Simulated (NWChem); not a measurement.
```csv
,SMILES,formula,geometry optimised at
A,C=C(F)C(=C)F,C4H4F2,B3LYP/6-31G* (spherical d)
B,O(C(=O)C)B,C2H5BO2,B3LYP/6-31G* (spherical d)
C,[NH]=[Mo](=[O])([SH])[SH],MoNH3S2O,PBE0/def2-SVP
D,F[Si](F)(F)I,SiIF3,PBE0/def2-SVP
```

Task: Rank by dipole moment, lowest first, as NWChem gives it at M06-L/def2-SVP; def2 core potentials past Kr. Flexible species stand in one conformer each, which need not be the lowest.

Result: A (0.00 D), C (0.52 D), D (1.42 D), B (2.29 D)
